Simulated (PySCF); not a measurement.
Species: C6H12OSi.
Cartesian coordinates in Å at the PBE0-D3(BJ)/def2-SVP level; atoms count from 1:
```
atom  x, y, z in Å
C1    -3.583   -1.142   -0.698
C2    -2.800   -0.911    0.359
O3    -1.553   -0.404    0.348
Si4   -0.646    0.054   -1.001
C5     0.991    0.659   -0.342
C6     2.096    0.754   -1.430
C7     2.656   -0.592   -0.934
C8     1.840   -0.431    0.362
H9    -3.268   -0.931   -1.724
H10   -4.580   -1.558   -0.548
H11   -3.139   -1.130    1.378
H12   -0.471   -1.131   -1.897
H13   -1.370    1.125   -1.753
H14    0.811    1.577    0.241
H15    2.783    1.591   -1.233
H16    1.787    0.816   -2.487
H17    2.295   -1.435   -1.543
H18    3.748   -0.683   -0.839
H19    2.439   -0.005    1.181
H20    1.317   -1.319    0.754
```

Level: CAM-B3LYP/def2-SVPD in PySCF, non-relativistic, on one gas-phase PBE0-D3(BJ)/def2-SVP geometry that isn't relaxed in the solvent. The solvent is an IEF-PCM continuum (Bondi radii, 1.10 Å for H, scaled by 1.2), and excitations are vertical TDDFT with non-equilibrium linear response and a frozen core. The model holds no explicit solvent molecules, cavitation or dispersion.

Gas-phase singlets (H = HOMO, L = LUMO):

```json
{"state": "S1", "E (eV)": "6.530", "λ (nm)": "190", "f": "0.021", "leading configurations": "H→L+1 81%"}
{"state": "S2", "E (eV)": "6.977", "λ (nm)": "178", "f": "0.301", "leading configurations": "H→L+3 68%, H→L+2 22%"}
{"state": "S3", "E (eV)": "7.056", "λ (nm)": "176", "f": "0.014", "leading configurations": "H→L+5 43%, H→L+2 37%, H→L+3 10%"}
{"state": "S4", "E (eV)": "7.145", "λ (nm)": "174", "f": "0.016", "leading configurations": "H→L 71%"}
{"state": "S5", "E (eV)": "7.333", "λ (nm)": "169", "f": "0.003", "leading configurations": "H→L+6 66%, H→L+5 10%"}
```

Task: Give the list for chloroform (ε = 4.711), n² = 2.09.

Result: 
| state | E (eV) | λ (nm) | f | leading configurations | change by rank (eV) |
| --- | --- | --- | --- | --- | --- |
| S1 | 6.566 | 189 | 0.033 | H→L 74%, H→L+1 12% | +0.036 |
| S2 | 6.833 | 181 | 0.373 | H→L+2 94% | -0.144 |
| S3 | 7.176 | 173 | 0.022 | H→L+3 59%, H→L+5 29% | +0.120 |
| S4 | 7.293 | 170 | 0.019 | H→L+1 61%, H→L 12% | +0.148 |
| S5 | 7.465 | 166 | 0.002 | H→L+6 56%, H→L+5 21%, H→L+4 8% | +0.132 |

Task: The ground-state energy changes by -0.078 eV from gas to chloroform. By how much does the total energy of gas-phase S2 change?

Result: E(S2) = E(S0) + excitation energy, so it changes by -0.078 − 0.144 = -0.222 eV: it is lowered more than the ground state, which is what a red shift means. This is the vertical state, with the slow part of the continuum still set for S0.

Task: How do the frontier levels move from gas to chloroform?

Result: 
```tsv
orbital	gas (eV)	solvent (eV)	change (eV)	Löwdin shares, gas	Löwdin shares, solvent
LUMO+2	1.72	1.70	-0.02	C1 15 %, Si4 11 %, H12 9 %, C2 9 %	C2 34 %, C1 30 %, O3 10 %, H9 6 %
LUMO+1	1.37	1.45	+0.08	Si4 21 %, O3 12 %, C2 11 %, H13 7 %	Si4 20 %, C6 15 %, H16 12 %, H13 9 %
LUMO	1.29	1.40	+0.11	Si4 20 %, C6 14 %, H16 10 %, C7 8 %	Si4 25 %, C2 12 %, O3 11 %, C1 8 %
HOMO	-8.18	-8.25	-0.07	C1 38 %, C2 26 %, O3 23 %	C1 38 %, C2 26 %, O3 23 %
HOMO-1	-9.49	-9.35	+0.14	C5 26 %, Si4 17 %, C8 10 %, C6 9 %	C5 26 %, Si4 16 %, C8 10 %, C6 9 %
HOMO-2	-10.15	-10.01	+0.14	C5 18 %, C7 16 %, C8 13 %, C6 10 %	C5 19 %, C7 18 %, C8 14 %, C6 11 %
HOMO-3	-10.35	-10.18	+0.17	C8 24 %, C6 22 %, C7 16 %, C5 15 %	C8 24 %, C6 23 %, C7 16 %, C5 14 %
```

The HOMO–LUMO gap goes from 9.47 to 9.64 eV. Rows go by rank; for LUMO, LUMO+1 and LUMO+2 the atom shares or the degeneracy differ between the runs, so the row needn't follow one orbital.

Run times: of two timed runs behind this (TDDFT CAM-B3LYP/def2-SVPD; inputs of 20 atoms), the shorter took 1.9 min of wall time and the longer 4.1 min, on one thread of Arm Neoverse N1. The hosts were shared with other jobs.
